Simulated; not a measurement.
`CB(C)[SiH3]` + silanol → `CB(C)O[SiH3]` + SiH₄ at 600 K and 1 bar (cleavage of the B–Si bond).

Isolated molecules relaxed with PBE0-D4/def2-TZVP; ΔE leaves out vibrations. CCSD(T)/CBS is the MP2 limit (def2-TZVPP, def2-QZVPP) plus CCSD(T) − MP2 in def2-TZVPP, frozen cores. This one scheme is used for every species. Each species was taken in one conformer, which may not be the lowest.

```json
{"species": "`CB(C)[SiH3]`", "CCSD(T)/CBS energy (Eh)": "-395.38582", "H − E (kJ/mol)": "332.9", "S (J/(mol·K))": "460.6"}
{"species": "`O[SiH3]`", "CCSD(T)/CBS energy (Eh)": "-366.69042", "H − E (kJ/mol)": "135.7", "S (J/(mol·K))": "307.9"}
{"species": "`CB(C)O[SiH3]`", "CCSD(T)/CBS energy (Eh)": "-470.67451", "H − E (kJ/mol)": "355.9", "S (J/(mol·K))": "492.8"}
{"species": "SiH₄", "CCSD(T)/CBS energy (Eh)": "-291.46306", "H − E (kJ/mol)": "108.7", "S (J/(mol·K))": "242.3"}
```

H − E and S are ideal-gas, rigid-rotor, harmonic terms from PBE0-D4/def2-TZVP, for one conformer and one mirror image of each species. 1 Eh = 2625.50 kJ/mol, R = 8.31446 J/(mol·K).

Problem. By hand: ΔE, ΔH, ΔS and ΔG.

Solution. ΔE = (-470.67451) + (-291.46306) − (-395.38582) − (-366.69042) = -0.06133 Eh = -161.0 kJ/mol. Δ(H − E) = 355.9 + 108.7 − 332.9 − 135.7 = -4.0, so ΔH = -165.0 kJ/mol. ΔS = 492.8 + 242.3 − 460.6 − 307.9 = -33.4 J/(mol·K). ΔG = -165.0 − 600 × (-33.4)/1000 = -145.0 kJ/mol.

Problem. By hand: the equilibrium constant, and the temperature at which ΔG would vanish if ΔH and ΔS stayed fixed.

Solution. log₁₀ K = −ΔG/(RT ln 10) = 12.6. ΔG = 0 at ΔH/ΔS = 4940 K, far beyond where these terms or the molecules hold.

ΔH outweighs TΔS. A doubt of 5 kJ/mol in ΔE shifts log₁₀ K by 0.4 here. Other conformers and mirror images would add mixing entropy, several J/(mol·K) or more a flexible species. Modes under 60 cm⁻¹, often nearly free rotors, make the harmonic entropy too high. These are equilibria of isolated gas molecules and say nothing of rates. Largest T1 diagnostic: 0.011 (customary marks: 0.02 for closed shells, 0.045 for open ones).

Wall times of runs on species here (5 to 14 atoms): PBE0-D4/def2-TZVPP single point (4 runs), 0.45 to 6 s each on 2 to 4 threads; CCSD(T)/def2-QZVPP single point, 12 s on 2 threads; MP2/def2-QZVPP single point (3 runs), 4.3 to 50 s each on 2 to 4 threads; PBE0-D4/def2-TZVP relaxation (4 runs), 2 s to 5 min each on 2 to 4 threads; CCSD(T)/def2-TZVPP single point (4 runs), 1 s to 7.3 min each on 2 to 4 threads; PBE0-D4/def2-TZVP vibrational analysis (4 runs), 9 s to 5.7 min each on 2 to 4 threads. The processor was Arm Neoverse V2 (where recorded). Some hosts were shared, so the times are rough. The program was a development build.
